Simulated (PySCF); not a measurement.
**Partners of MgCl2**

Gas-phase complexes of MgCl2, each in one structure from a short search with a few starts, optimised by PBE0-D3(BJ)/def2-SVPD; other ways of binding may lie lower. Energies in kcal/mol, wB97M-D3(BJ)/def2-TZVPD, counterpoise-corrected (PySCF): interaction is complex less parts frozen as they stand in it, binding adds what it costs to deform them. Contacts are written partner···MgCl2; electrostatic, Pauli and orbital are terms of the uncorrected same energy, whose rest is dispersion or correlation.

Frequency runs check all these structures; these show no clear imaginary mode.

(1) Order these partners of MgCl2 by binding energy, strongest first: NaCl, dinitrogen, formaldehyde, fluoromethane, methanimine, acetylene.

Results:

(1) NaCl (-49.4), methanimine (-31.0), formaldehyde (-21.9), fluoromethane (-16.3), acetylene (-14.6), dinitrogen (-5.8).
```json
{"partner": "NaCl", "contact": "Cl···Mg", "distance (Å)": "2.35", "binding": "-49.4", "interaction": "-63.9", "electrostatic": "-80.7", "Pauli": "49.7", "orbital": "-31.6"}
{"partner": "methanimine", "contact": "N···Mg", "distance (Å)": "2.12", "binding": "-31.0", "interaction": "-35.5", "electrostatic": "-50.2", "Pauli": "35.3", "orbital": "-18.9"}
{"partner": "formaldehyde", "contact": "O···Mg", "distance (Å)": "2.08", "binding": "-21.9", "interaction": "-26.5", "electrostatic": "-37.2", "Pauli": "29.0", "orbital": "-16.8"}
{"partner": "fluoromethane", "contact": "F···Mg", "distance (Å)": "2.03", "binding": "-16.3", "interaction": "-20.0", "electrostatic": "-27.9", "Pauli": "22.4", "orbital": "-13.1"}
{"partner": "acetylene", "contact": "C···Mg", "distance (Å)": "2.55", "binding": "-14.6", "interaction": "-17.7", "electrostatic": "-24.6", "Pauli": "23.2", "orbital": "-14.3"}
{"partner": "dinitrogen", "contact": "N···Mg", "distance (Å)": "2.34", "binding": "-5.8", "interaction": "-7.0", "electrostatic": "-10.6", "Pauli": "13.0", "orbital": "-8.1"}
```

Time and hardware: 12 timed runs behind this (inputs of 5 to 8 atoms) took 37 s to 7.4 min of wall time each (median 1.9 min), on one thread of various Arm Neoverse and Intel Xeon processors. The hosts were shared with other jobs, which can slow a run.
